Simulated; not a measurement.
Effect of the nuclear size on neutral mendelevium, [Rn] 5f13 7s2. Calculated with a radial shooting solver on a logarithmic mesh with Libxc functionals: Dirac Kohn-Sham, LDA (Slater exchange, Perdew-Wang correlation), spin-unpolarised, spherical densities, finite nucleus; open shells fill j = l - 1/2 first; Fermi nuclear charge, rms radius 5.89 fm. The rms radius is varied about that value; shifts are against it.

| rms radius (fm) | total energy shift (eV) | density at nucleus (e/bohr^3) | 1s1/2 shift (meV) | 2s1/2 shift (meV) | 5p1/2 shift (meV) | 6s1/2 shift (meV) | 6p1/2 shift (meV) | 7s1/2 shift (meV) | 7p1/2 (empty) shift (meV) |
|---|---|---|---|---|---|---|---|---|---|
| 5.0672 | -231 | 1.471e+07 | -86500 | -16100 | -27.9 | -55.5 | -0.806 | -2.34 | 1.52 |
| 5.5504 | -96.8 | 1.379e+07 | -36300 | -6770 | -11.8 | -23.3 | -0.343 | -0.980 | 0.638 |
| 5.8921 | 0 | 1.322e+07 | 0.000 | 0.000 | 0.000 | 0.000 | 0.000 | 0.000 | 0.000 |
| 6.2633 | 107 | 1.266e+07 | 40200 | 7480 | 13.1 | 25.7 | 0.388 | 1.08 | -0.705 |
| 6.9586 | 313 | 1.175e+07 | 117000 | 21800 | 38.3 | 75.1 | 1.16 | 3.16 | -2.06 |

Slopes of the eigenvalues against <r^2> in GHz/fm^2, as finite differences over the two radii next to the reference (eigenvalue slopes, not the field-shift constants of lines): 1s1/2 2200000, 2s1/2 409000, 5p1/2 712, 6s1/2 1410, 6p1/2 21.0, 7s1/2 59.2, 7p1/2 (empty) -38.6.

Cost: 5 timed runs behind this took 0.21 s of wall time each, on one thread (processor not recorded).
